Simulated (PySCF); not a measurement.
Job file and geometry (Å, from GFN2-xTB) of an NMR shielding run on SMILES C(#CC)B[C@H]1CCCCO1, C8H13BO, GIAO PBE0/pcSseg-1 NMR shielding, non-relativistic, gas phase in PySCF 2.14.0, density-fitted response routines; density fitting, a coarse starting grid and PySCF grid level 2 are the driver's defaults:

```
$ OMP_NUM_THREADS=1 python probes_run.py task.json out

{"job": {"kind": "nmr", "xc": "PBE0", "basis": "pcSseg-1"}, "charge": 0, "multiplicity": 1}
C      4.188851     0.036108    -0.366167
C      2.889056    -0.121249     0.240586
C      1.799673    -0.252979     0.751304
B      0.450913    -0.424630     1.366656
C     -0.759389    -1.083274     0.560287
C     -2.122320    -0.414442     0.823165
C     -2.149337     0.947908     0.134504
C     -1.876173     0.749289    -1.354628
C     -0.565119    -0.020523    -1.531626
O     -0.576159    -1.249147    -0.850165
H      4.890708    -0.661598     0.091537
H      4.138353    -0.162230    -1.437123
H      4.554380     1.050777    -0.204859
H      0.272332    -0.129099     2.487712
H     -0.818501    -2.119376     0.931281
H     -2.918800    -1.038985     0.410454
H     -2.282924    -0.311590     1.896674
H     -1.375448     1.588381     0.567767
H     -3.117458     1.432429     0.281231
H     -2.691301     0.172440    -1.796858
H     -1.809719     1.707395    -1.872127
H      0.272923     0.599998    -1.177179
H     -0.399294    -0.268619    -2.583226
```

Problem. What does the program print?

Solution. 
```
coarse grid: 18920 points
cycle   1  E = -411.9655489691  dE =  1.277e+00  |g| = 6.524e-01  |ddm| = 4.413e+00
cycle   2  E = -411.8871011378  dE =  7.845e-02  |g| = 9.139e-01  |ddm| = 1.658e+00
cycle   3  E = -412.0559717875  dE = -1.689e-01  |g| = 1.683e-01  |ddm| = 1.083e+00
cycle   4  E = -412.0611312149  dE = -5.159e-03  |g| = 8.241e-02  |ddm| = 1.765e-01
cycle   5  E = -412.0627166423  dE = -1.585e-03  |g| = 2.668e-02  |ddm| = 7.761e-02
cycle   6  E = -412.0628735851  dE = -1.569e-04  |g| = 6.351e-03  |ddm| = 2.635e-02
cycle   7  E = -412.0628819347  dE = -8.350e-06  |g| = 1.112e-03  |ddm| = 6.130e-03
final grid: 181920 points
cycle   8  E = -412.1351064210  dE = -6.566e-05  |g| = 1.333e-02  |ddm| = 5.452e-02
cycle   9  E = -412.1350726576  dE =  3.376e-05  |g| = 1.903e-02  |ddm| = 2.388e-02
cycle  10  E = -412.1351435614  dE = -7.090e-05  |g| = 1.846e-03  |ddm| = 1.433e-02
cycle  11  E = -412.1351442695  dE = -7.081e-07  |g| = 5.486e-04  |ddm| = 2.235e-03
cycle  12  E = -412.1351443208  dE = -5.127e-08  |g| = 2.922e-04  |ddm| = 6.215e-04
cycle  13  E = -412.1351443413  dE = -2.053e-08  |g| = 7.292e-05  |ddm| = 2.678e-04
cycle  14  E = -412.1351443426  dE = -1.271e-09  |g| = 1.484e-05  |ddm| = 7.797e-05
cycle  15  E = -412.1351443426  dE = -5.207e-11  |g| = 2.787e-06  |ddm| = 1.651e-05
converged SCF energy = -412.1351443426

GIAO shielding tensors (ppm)
atom      isotropic    diamagn.    paramagn.     s11        s22        s33       span
  0 C      178.484     252.240     -73.756    171.520    172.993    190.941     19.421
  1 C       31.722     276.937    -245.215    -24.600      4.900    114.865    139.464
  2 C       88.458     253.971    -165.512     -5.929     -1.179    272.483    278.412
  3 B       26.777     195.270    -168.493    -52.477     10.602    122.207    174.684
  4 C       98.163     247.136    -148.973     78.346     92.467    123.676     45.330
  5 C      151.419     248.959     -97.540    137.943    153.945    162.368     24.425
  6 C      156.306     248.722     -92.416    148.262    154.641    166.014     17.752
  7 C      154.903     250.488     -95.586    145.599    155.767    163.342     17.742
  8 C      116.330     245.959    -129.630     95.327    102.266    151.396     56.069
  9 O      281.370     398.257    -116.886    243.210    278.406    322.495     79.285
 10 H       29.185      24.895       4.291     24.746     27.107     35.703     10.957
 11 H       29.161      30.913      -1.752     24.038     28.239     35.205     11.168
 12 H       29.201      27.627       1.574     24.698     27.468     35.438     10.740
 13 H       24.739      31.019      -6.280     19.791     25.816     28.609      8.818
 14 H       27.795      30.299      -2.504     23.465     28.355     31.566      8.101
 15 H       29.874      30.708      -0.834     26.706     27.752     35.165      8.458
 16 H       29.539      30.622      -1.084     26.148     26.869     35.600      9.453
 17 H       30.778      31.726      -0.948     28.305     28.948     35.081      6.776
 18 H       29.894      29.505       0.389     25.279     27.483     36.921     11.642
 19 H       30.104      30.518      -0.414     26.492     28.131     35.689      9.198
 20 H       30.467      30.613      -0.146     26.782     27.678     36.942     10.160
 21 H       27.284      33.525      -6.241     21.582     28.260     32.009     10.427
 22 H       27.695      31.105      -3.410     23.577     26.761     32.748      9.170
```

Size and cost of the density-fitted run: 235 basis functions, 2.3 min wall time on 1 thread of an Arm Neoverse N1, shared host; peak memory 1.1 GiB.
